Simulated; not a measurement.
Input: A basis named .json is the Basis Set Exchange file of that set.

Input:
```yaml
crystal:
  periodic: [false, false, false]
  atoms:
    - {symbol: B, position_ang: [0.03154051, 0.00000000, -0.86289106]}
    - {symbol: N, position_ang: [-0.04724772, 0.00000000, 0.41798935]}
    - {symbol: H, position_ang: [0.17303150, 0.00000000, 1.38852984]}
basis:
  gaussian:
    orbitals: def2-QZVPP.json
total_charge: -1
magnetization: {spin_polarized: false}
correlation: {method: ccsd_t, electrons: outside_noble_gas}
```

Question: What final total energy does it print?

Answer: -80.05608 Eh (CCSD(T)/def2-QZVPP). The basis has 144 functions.
